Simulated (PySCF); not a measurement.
Spinor energies of At⁶⁸⁺ (astatine, charge +68)

Start: [Ne] 3s2 3p5; 3p1/2 filled at m_j = -1/2, +1/2; 3p3/2 filled at m_j = -1/2, +1/2, +3/2. Calculated with PySCF 2.14 in an even-tempered Gaussian basis (17 s from 24 bohr⁻², ratio 2.4; 15 p from 31 bohr⁻², ratio 2.4; 4 d from 110 bohr⁻², ratio 2.6; 4 f from 160 bohr⁻², ratio 2.6): generalised Hartree-Fock with the X2C-1e Hamiltonian and a Gaussian nucleus; one run each with spin-orbit coupling (SO) switched off, then screened by Boettger's factors.

| spinor shell | electrons | ε, spin-free (eV) | ε, screened SO (eV) | weight of nominal j (screened SO) | rms radius, screened SO (bohr) |
| --- | --- | --- | --- | --- | --- |
| 1s1/2 | 2 | -102011.0 | -101959.7 | 1.000 | 0.0172 |
| 2s1/2 | 2 | -23139.0 | -23121.7 | 1.000 | 0.0687 |
| 2p1/2 | 2 | -20548.8 | -22475.8 | 1.000 | 0.0578 |
| 2p3/2 | 4 | -20548.8 | -19818.9 | 1.000 | 0.0662 |
| 3s1/2 | 2 | -9142.0 | -9136.3 | 1.000 | 0.166 |
| 3p1/2 | 2 | -8381.2 | -8882.7 | 1.000 | 0.157 |
| 3p3/2 | 3 | -8381.2 | -8185.8 | 1.000 | 0.171 |

```csv
quantity,spin-free,screened SO
E (hartree),-17405.56494,-17459.35458
M_J,3/2,3/2
⟨J²⟩,3.750,3.750
⟨L²⟩,2.000,2.087
⟨S²⟩,0.750,0.837
```

Each row is a mean over spinors that exchange with the open shell spreads, by up to 33.528 eV (3s1/2).

Breit and QED terms are absent; they matter most for the inner s and p1/2 levels.

Densities and radii are taken from the X2C orbitals without a picture-change correction, which distorts them close to the nucleus.

Without spin-orbit coupling the j labels of p, d and f shells carry no meaning; the spin-free column gives the mean over the occupied spinors of each nl shell.

Timing: two timed runs behind this needed 4.3 s of wall time each, on one thread of Arm Neoverse V1. The hosts were shared, so the times are rough. Work shared with other runs, such as the integrals, isn't counted.
